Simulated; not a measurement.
A set of 12 reactions (isomerisation), with CCSD(T)/CBS values in kJ/mol:

```tsv
reaction	ΔE
`CC(C)C(C)(C)O` → `CCC(C)(O)CC`	2.6
`C=C(O)S[SiH3]` → `S[SiH]1CCO1`	-162.4
`C=C(O)S[SiH3]` → `CC1(O)[SiH2]S1`	-6.4
`C#CC(C)N` → `C=C=CCN`	4.3
`B[CH2][Al]([CH3])[SiH3]` → `B[SiH2][CH2][AlH][CH3]`	65.2
`CSB[SiH2]O` → `BS[SiH2]OC`	-25.6
`C=NC(F)[SiH3]` → `C=C(F)[SiH2]N`	-128.4
`C=NC(F)[SiH3]` → `C[SiH2]/N=C/F`	-158.5
`CC(O)(Cl)CF` → `CC(Cl)OCF`	22.3
`CC([SiH3])[SeH]` → `[SiH3]CC[SeH]`	3.0
`B[CH2][Al]([CH3])[SiH3]` → `C[BH][AlH][SiH2]C`	81.1
`C=C(O)S[SiH3]` → `CSC1O[SiH2]1`	36.3
```

Program: an electronic-structure code. Geometries: PBE0-D4/def2-TZVP. ΔE: electronic, gas phase. CBS: MP2 limit from def2 TZ/QZ plus the TZ coupled-cluster correction, frozen cores. DFT in def2-TZVPP. B3LYP here is the variant with VWN-RPA as its local correlation; programs differ in this. For Se outer-core shells are correlated without core-valence functions, which leaves a few kJ/mol of doubt a bond. Scalar relativity is left out up to krypton. One conformer a species, not always the lowest.

Problem. Give the mean, mean absolute and largest difference (level minus CCSD(T)/CBS, kJ/mol) for: PBE-D4, PBE0-D4, B3LYP-D4, ωB97X-V, ωB97M-V, B2PLYP, PBE, r2SCAN, PBE0, HF/def2-TZVPP, SCS-MP2/def2-TZVPP, CCSD/def2-TZVPP, SCS-MP2/def2-QZVPP, MP2/CBS(def2). (Best estimate.)

Solution. The program gave:
| level | mean | mean absolute | largest |
| --- | --- | --- | --- |
| PBE-D4 | 1.2 | 8.3 | -22.2 |
| PBE0-D4 | -1.4 | 5.0 | -16.9 |
| B3LYP-D4 | 1.1 | 6.8 | -17.4 |
| ωB97X-V | -2.2 | 4.2 | 10.7 |
| ωB97M-V | -1.5 | 2.8 | -7.5 |
| B2PLYP | -0.2 | 4.0 | -7.2 |
| PBE | 0.7 | 9.5 | -23.5 |
| r2SCAN | -1.4 | 4.7 | -17.4 |
| PBE0 | -1.8 | 6.2 | -18.0 |
| HF/def2-TZVPP | -2.0 | 10.5 | 28.9 |
| SCS-MP2/def2-TZVPP | 0.0 | 3.7 | 10.4 |
| CCSD/def2-TZVPP | -0.5 | 2.9 | 5.8 |
| SCS-MP2/def2-QZVPP | -0.7 | 3.3 | 10.4 |
| MP2/CBS(def2) | -1.4 | 6.3 | 13.2 |

The largest T1 diagnostic in the set is 0.014, for `CSB[SiH2]O` (customary mark 0.02).

CCSD(T)/CBS is a level of theory with its own doubt, and the functionals carry their triple-zeta basis error, so these figures describe this set and don't rank the functionals.

Wall-clock times of runs on species here (11 to 21 atoms): PBE-D4/def2-TZVPP single point (20 runs), 1.6 to 5.5 s each on 2 to 4 threads, plus one NVIDIA H100 GPU for 2 of the runs; wB97X-V/def2-TZVPP single point (20 runs), 4.3 to 16 s each on 2 to 4 threads, plus one NVIDIA H100 GPU for 2 of the runs; MP2/def2-QZVPP single point (20 runs), 11 to 58 s each on 2 to 4 threads, plus one NVIDIA H100 GPU for 2 of the runs; PBE0-D4/def2-TZVP vibrational analysis (13 runs), 99 s to 5.7 min each on 4 threads. They ran on various AMD EPYC, Arm Neoverse and Intel Xeon processors. The hosts and some GPUs were shared, and the program was a development build.
